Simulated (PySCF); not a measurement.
How the method moves the HOMO and LUMO of `N[SiH2]C#CCF`

C₃H₆FNSi.
Cartesian coordinates in Å at the PBE0-D3(BJ)/def2-SVP level; atoms count from 1:
```
atom  x, y, z in Å
N1     2.7360    0.1359    0.3612
Si2    1.5493   -0.9103   -0.3295
C3    -0.1921   -0.3153   -0.1583
C4    -1.3272    0.1074   -0.0165
C5    -2.6907    0.5956    0.1444
F6    -2.7371    1.7717    0.8465
H7     2.7746    0.2300    1.3706
H8     2.9056    1.0336   -0.0803
H9     1.6329   -2.2323    0.3534
H10    1.8320   -1.0400   -1.7869
H11   -3.1483    0.7557   -0.8480
H12   -3.2950   -0.1594    0.6779
```

Basis pcSseg-1 throughout (PySCF), one geometry. The structure is a single PBE0-D3(BJ)/def2-SVP conformer in the gas phase; no vibrational or solvent corrections.

Q: How do the orbital energies, the gap and the dipole change with the method?

A: 
```
   method                    kind  HOMO (eV)  LUMO (eV)  gap (eV)  μ (D)  SCF cycles
     BLYP                     GGA      -6.06      -1.31      4.75   0.14          15
    B97-D                     GGA      -6.22      -1.36      4.86   0.20          16
     OPBE                     GGA      -6.22      -1.35      4.87   0.14          16
      PBE                     GGA      -6.22      -1.48      4.74   0.14          15
      KT3                     GGA      -6.32      -1.46      4.86   0.17          16
      KT2                     GGA      -6.33      -1.55      4.77   0.19          16
     BP86                     GGA      -6.34      -1.57      4.77   0.16          15
      LDA                     LDA      -6.37      -1.74      4.63   0.18          15
    B3LYP           global hybrid      -7.40      -0.76      6.64   0.30          14
    B97-2           global hybrid      -7.40      -0.59      6.81   0.33          14
     PBE0           global hybrid      -7.68      -0.57      7.11   0.32          14
 mPW1PW91           global hybrid      -7.71      -0.57      7.14   0.34          14
BHandHLYP           global hybrid      -8.95       0.47      9.41   0.47          14
CAM-B3LYP  range-separated hybrid      -9.07       0.55      9.62   0.37          14
  wB97X-D  range-separated hybrid      -9.59       1.21     10.80   0.38          14
  LC-wPBE  range-separated hybrid     -10.53       1.69     12.22   0.41          14
       HF            Hartree–Fock     -10.62       3.01     13.63   0.65          11
```

The HOMO spans 4.56 eV, from BLYP down to HF, and the gap runs from 4.63 eV (LDA) to 13.63 eV (HF). Over the methods BLYP (0 %), B97-D (0 %), OPBE (0 %), PBE (0 %), KT3 (0 %), KT2 (0 %), BP86 (0 %), LDA (0 %), B3LYP (20 %), B97-2 (21 %), PBE0 (25 %), mPW1PW91 (25 %), BHandHLYP (50 %), HF (100 %), a straight line through the gap against the share of exact exchange rises by 0.89 eV for each 10 % (correlation coefficient 0.999). The dipole ranges from 0.14 D (PBE) to 0.65 D (HF). This basis has no diffuse functions.

Timing: 17 timed runs behind this (inputs of 12 atoms) took 5.6 to 20 s of wall time each (median 15 s), on one thread of Arm Neoverse V1. For example: HF/pcSseg-1 NMR shielding, 5.6 s; PBE0/pcSseg-1 NMR shielding, 11 s; LDA/pcSseg-1 NMR shielding, 13 s; BP86/pcSseg-1 NMR shielding, 16 s; OPBE/pcSseg-1 NMR shielding, 16 s; LC-wPBE/pcSseg-1 NMR shielding, 20 s. The times give a sense of scale, and aren't a controlled comparison. The hosts were shared with other jobs, which can slow a run.
